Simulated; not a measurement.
Species: Th2+. Configuration: [Rn] 5f1 6d1.

Method: non-relativistic Kohn-Sham, PBE, spin-unpolarised, spherical densities, point nucleus; relativity is left out, which matters for an element this heavy; computed with a radial shooting solver on a logarithmic mesh with Libxc functionals.

Energy parts (eV):
| part | energy |
|---|---|
| total | -662955.74 |
| kinetic | 662819.37 |
| electron-nucleus | -1571828.00 |
| Hartree | 257470.28 |
| exchange-correlation | -11417.38 |

Orbitals (lengths in bohr, moments of r in powers of bohr):
| orbital | occ. | eigenvalue (eV) | <r^2> |
|---|---|---|---|
| 1s | 2 | -95970.38 | 0.0003772 |
| 2s | 2 | -16568.30 | 0.005804 |
| 2p | 6 | -16016.22 | 0.004264 |
| 3s | 2 | -4146.104 | 0.03511 |
| 3p | 6 | -3877.626 | 0.03207 |
| 3d | 10 | -3376.194 | 0.02433 |
| 4s | 2 | -1036.562 | 0.1594 |
| 4p | 6 | -913.8563 | 0.1605 |
| 4d | 10 | -685.5213 | 0.1606 |
| 4f | 14 | -370.4656 | 0.1549 |
| 5s | 2 | -232.3042 | 0.6896 |
| 5p | 6 | -185.8889 | 0.7584 |
| 5d | 10 | -105.5402 | 0.9703 |
| 6s | 2 | -45.4120 | 3.428 |
| 6p | 6 | -32.5916 | 4.328 |
| 5f | 1 | -18.7282 | 2.499 |
| 6d | 1 | -14.6177 | 8.600 |

The highest occupied level is 6d at -14.618 eV. Summed over all electrons, <r^2> = 65.15 bohr^2, which gives a Langevin (diamagnetic) susceptibility term of -51.6 x 10^-6 cm^3/mol. The density falls to 0.001 e/bohr^3 at r = 4.11 bohr. The electron density at the nucleus is 5.258e+05 e/bohr^3. Virial ratio -V/T = 2.00021.

The run behind this needed 0.15 s (wall time) on one thread (processor not recorded).
